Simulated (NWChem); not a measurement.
# AlH₃SOCl₂; SMILES of its parts S.[OH][Al]([Cl])[Cl]

```xyz
8

Al     0.2295     0.1369    -0.4321
Cl    -0.0584     2.0842     0.3801
Cl     1.8356    -0.9884     0.3982
O     -0.2400    -0.1613    -2.0611
H      0.2805     0.1874    -2.7959
S     -1.7290    -1.0739     0.5331
H     -2.6516    -0.5104    -0.2763
H     -1.6039    -2.1752    -0.2385
```
Atoms are numbered in this order, from 1.

Level: B3LYP/6-31G* (spherical d) (NWChem), optimised geometry, unscaled harmonic frequencies. B3LYP is NWChem's, with the RPA form of VWN correlation.

| frequency (cm⁻¹) | IR intensity (km/mol) |
|---|---|
| 65 | 0.7 |
| 101 | 29.2 |
| 104 | 6.9 |
| 145 | 60.8 |
| 159 | 5.9 |
| 192 | 13.7 |
| 216 | 56.0 |
| 286 | 82.6 |
| 418 | 57.0 |
| 521 | 87.5 |
| 525 | 21.5 |
| 600 | 116.7 |
| 686 | 244.3 |
| 848 | 79.6 |
| 1245 | 0.2 |
| 2690 | 1.8 |
| 2705 | 1.1 |
| 3832 | 64.0 |

| Item | Value |
|---|---|
| zero-point energy | 21.9 kcal/mol |
| thermal correction to the enthalpy at 298.15 K (with zero-point energy) | 28.1 kcal/mol |
| heat capacity Cv | 27.5 cal/(mol K) |
| entropy at 298.15 K and 1 atm (symmetry number 1) | 95.2 cal/(mol K) |
| dipole moment | 4.55 D |

Rigid rotor and harmonic oscillator; modes under 100 cm⁻¹ make the entropy uncertain.
